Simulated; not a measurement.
Saddle point of C2H8BNO, closed shell (C₂H₈BNO ([CH3][N]([CH3])[BH][OH]) → BHO ([BH][O]) + C₂H₇N (CNC) (still joined by a long B–N bond); bonds formed: N2–H6; bonds broken: O5–H6; bonds weakened to dative contacts: B1–N2), PBE0-D4/def2-TZVP structure:

```xyz
13
angstrom
B -0.9041 0.6640 1.1269
N 0.1543 0.1099 0.1179
C 0.4255 -1.3186 0.1687
C 0.1082 0.6362 -1.2377
O -0.1531 1.3639 1.9303
H 0.6463 0.8526 1.0392
H -2.0776 0.4348 1.0731
H -0.3576 -1.8916 -0.3396
H 1.3823 -1.5399 -0.3120
H 0.4771 -1.6457 1.2086
H -0.6917 0.1670 -1.8208
H 1.0585 0.4548 -1.7470
H -0.0681 1.7127 -1.2077
```

Energies are electronic, without zero-point energy. Barriers and step energies count from the start structure reached by relaxing down the imaginary mode; all methods use the PBE0-D4 structures, on which another method's saddle can fall below an end. Computed with an electronic-structure code (basis: def2-TZVPP, with def2-QZVPP for the basis limit); correlated methods freeze the cores. B3LYP uses VWN-RPA correlation. Extrapolation: Hartree–Fock as exp(−7.88 √X), correlation as X^−2.97.

```json
{"method": "SPW92", "barrier (kJ/mol)": "167.0", "step energy (kJ/mol)": "116.8"}
{"method": "PBE-D4", "barrier (kJ/mol)": "?", "step energy (kJ/mol)": "104.6"}
{"method": "BLYP-D4", "barrier (kJ/mol)": "180.0", "step energy (kJ/mol)": "99.0"}
{"method": "r2SCAN-D4", "barrier (kJ/mol)": "185.0", "step energy (kJ/mol)": "108.8"}
{"method": "B97M-V", "barrier (kJ/mol)": "201.4", "step energy (kJ/mol)": "112.3"}
{"method": "PBE0-D4", "barrier (kJ/mol)": "190.1", "step energy (kJ/mol)": "114.8"}
{"method": "B3LYP-D4", "barrier (kJ/mol)": "?", "step energy (kJ/mol)": "108.8"}
{"method": "r2SCAN0-D4", "barrier (kJ/mol)": "197.9", "step energy (kJ/mol)": "116.9"}
{"method": "BHLYP-D4", "barrier (kJ/mol)": "215.8", "step energy (kJ/mol)": "119.9"}
{"method": "CAM-B3LYP-D4", "barrier (kJ/mol)": "?", "step energy (kJ/mol)": "112.9"}
{"method": "wB97X-V", "barrier (kJ/mol)": "194.7", "step energy (kJ/mol)": "110.6"}
{"method": "wB97M-V", "barrier (kJ/mol)": "193.6", "step energy (kJ/mol)": "109.7"}
{"method": "B2PLYP", "barrier (kJ/mol)": "192.8", "step energy (kJ/mol)": "106.5"}
{"method": "PBE-QIDH", "barrier (kJ/mol)": "196.0", "step energy (kJ/mol)": "115.3"}
{"method": "RPA on PBE", "barrier (kJ/mol)": "186.0", "step energy (kJ/mol)": "100.1"}
{"method": "HF", "barrier (kJ/mol)": "247.4", "step energy (kJ/mol)": "127.9"}
{"method": "MP2", "barrier (kJ/mol)": "185.0", "step energy (kJ/mol)": "103.4"}
{"method": "CCSD", "barrier (kJ/mol)": "203.3", "step energy (kJ/mol)": "110.4"}
{"method": "CCSD(T)", "barrier (kJ/mol)": "193.1", "step energy (kJ/mol)": "105.9"}
```

(1) Fill in the withheld barriers. (To be estimated.)

T1 diagnostic: at most 0.015.

## Answers

(1) The calculation gives: CAM-B3LYP-D4 197.8; B3LYP-D4 194.4; PBE-D4 172.1 kJ/mol. Each is the energy of the saddle less that of the start structure, by the same method.

For comparison, the barrier by CCSD(T) at an estimated basis limit (MP2 extrapolated from triple and quadruple zeta, plus CCSD(T) − MP2 in triple zeta) is 194.0 kJ/mol.

Labels in which every atom is bracketed show which atoms are joined, not bond orders.

For scale, one of the runs: CCSD(T)/def2-TZVPP, 267 basis functions, launched by `dft run in.yaml --threads 8 --pin off --events-out ev --progress --plain --max-ram 19148MiB`. Hardware: 8 CPU threads of an Intel Xeon Platinum 8488C, shared host. Wall time 91 s; peak host memory 7.3 GiB.
